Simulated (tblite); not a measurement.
Compound: C3H6BrClSi2.
Atom-mapped SMILES: `[SiH3:1][C:2]#[C:3][Si@@H:4]([Br:5])[CH2:6][Cl:7]` (hydrogens: H8, H9, H10 on Si1; H11 on Si4; H12, H13 on C6)

Computed with GFN2-xTB (tblite), gas phase: L-BFGS steps from a force-field or distance-geometry start until the largest atomic force falls under 0.01 eV/Å.

Step 47: E = -586.3107 eV
```
atom  x, y, z in Å  |  force x, y, z in eV/Å
Si1     3.2768   -0.2227   -0.1423   -0.011  -0.011  -0.007
C2      1.4824    0.1747    0.1190   -0.003   0.002  -0.037
C3      0.3008    0.4164    0.2308    0.002   0.013   0.010
Si4    -1.4850    0.8497    0.3219    0.008  -0.016   0.008
Br5    -1.8558    2.3438   -1.2999   -0.012   0.005  -0.004
C6     -2.5543   -0.6631   -0.1261   -0.004   0.009   0.005
Cl7    -2.5821   -1.7954    1.2600    0.021  -0.005  -0.003
H8      3.9139    0.9628   -0.7152   -0.009   0.007   0.030
H9      3.3159   -1.3472   -1.0776    0.013  -0.027   0.001
H10     3.8359   -0.5818    1.1616    0.006   0.010   0.000
H11    -1.9012    1.4754    1.5666   -0.004  -0.005  -0.009
H12    -2.1629   -1.2147   -0.9798    0.001   0.007   0.009
H13    -3.5888   -0.3975   -0.3367   -0.008   0.010  -0.002
```

Step 48: E = -586.3108 eV
```
atom  x, y, z in Å  |  force x, y, z in eV/Å
Si1     3.2772   -0.2239   -0.1431   -0.030  -0.003  -0.002
C2      1.4820    0.1749    0.1158   -0.007   0.001  -0.032
C3      0.3008    0.4180    0.2298    0.010   0.009   0.006
Si4    -1.4858    0.8501    0.3217    0.028  -0.013   0.021
Br5    -1.8582    2.3449   -1.2979   -0.014   0.013  -0.013
C6     -2.5537   -0.6627   -0.1260   -0.003  -0.001   0.009
Cl7    -2.5838   -1.7939    1.2610    0.019  -0.005   0.001
H8      3.9138    0.9625   -0.7136   -0.005   0.011   0.024
H9      3.3169   -1.3488   -1.0776    0.014  -0.028  -0.002
H10     3.8350   -0.5812    1.1615    0.006   0.006   0.004
H11    -1.9013    1.4740    1.5674   -0.004  -0.004  -0.008
H12    -2.1597   -1.2157   -0.9772    0.001   0.005  -0.003
H13    -3.5875   -0.3977   -0.3395   -0.015   0.009  -0.003
```

Step 49: E = -586.3112 eV
```
atom  x, y, z in Å  |  force x, y, z in eV/Å
Si1     3.2773   -0.2266   -0.1438   -0.050   0.007   0.003
C2      1.4811    0.1733    0.1110   -0.013   0.000  -0.024
C3      0.3006    0.4194    0.2285    0.018   0.004  -0.001
Si4    -1.4865    0.8508    0.3207    0.048  -0.002   0.035
Br5    -1.8614    2.3473   -1.2958   -0.014   0.018  -0.020
C6     -2.5534   -0.6617   -0.1258   -0.002  -0.017   0.010
Cl7    -2.5814   -1.7923    1.2618    0.015  -0.004   0.004
H8      3.9113    0.9628   -0.7101    0.003   0.014   0.013
H9      3.3206   -1.3518   -1.0775    0.015  -0.027  -0.002
H10     3.8346   -0.5800    1.1619    0.004   0.000   0.007
H11    -1.9024    1.4727    1.5671   -0.003  -0.002  -0.006
H12    -2.1576   -1.2153   -0.9753    0.001   0.001  -0.017
H13    -3.5871   -0.3981   -0.3404   -0.021   0.008  -0.002
```

**Question.** Estimate the geometry and energy of step 50. (The exact step hangs on the optimiser's Hessian estimate; all steps are aligned on step 49, rigid shifts and turns removed.)

**Answer.** E = -586.3116 eV, largest force 0.068 eV/Å
```
atom  x, y, z in Å  |  force x, y, z in eV/Å
Si1     3.2771   -0.2307   -0.1435   -0.058   0.016   0.006
C2      1.4795    0.1680    0.1067   -0.017  -0.003  -0.014
C3      0.3004    0.4192    0.2277    0.021  -0.001  -0.010
Si4    -1.4868    0.8521    0.3183    0.055   0.011   0.039
Br5    -1.8632    2.3506   -1.2960   -0.012   0.015  -0.021
C6     -2.5541   -0.6598   -0.1256   -0.002  -0.029   0.008
Cl7    -2.5698   -1.7919    1.2610    0.009  -0.003   0.004
H8      3.9045    0.9645   -0.7044    0.011   0.015   0.001
H9      3.3280   -1.3557   -1.0774    0.012  -0.020   0.003
H10     3.8362   -0.5783    1.1630   -0.003  -0.007   0.007
H11    -1.9054    1.4728    1.5642    0.001   0.002   0.000
H12    -2.1611   -1.2116   -0.9772   -0.001  -0.002  -0.025
H13    -3.5897   -0.3987   -0.3345   -0.017   0.007   0.002
```

The energy changes by -0.0005 eV. The first-order estimate −F·Δx gives -0.0006 eV and the mean of the old and new forces, exact on a quadratic surface, -0.0005 eV. The step makes an angle of 74° with the force vector and moves no atom by more than 0.012 Å.

What follows is the cost of the whole relaxation. Hardware: an Arm Neoverse N1 with one thread, no GPU, shared host with 64 logical CPUs at a one-minute load of 60. Cost: 1.5 s wall.
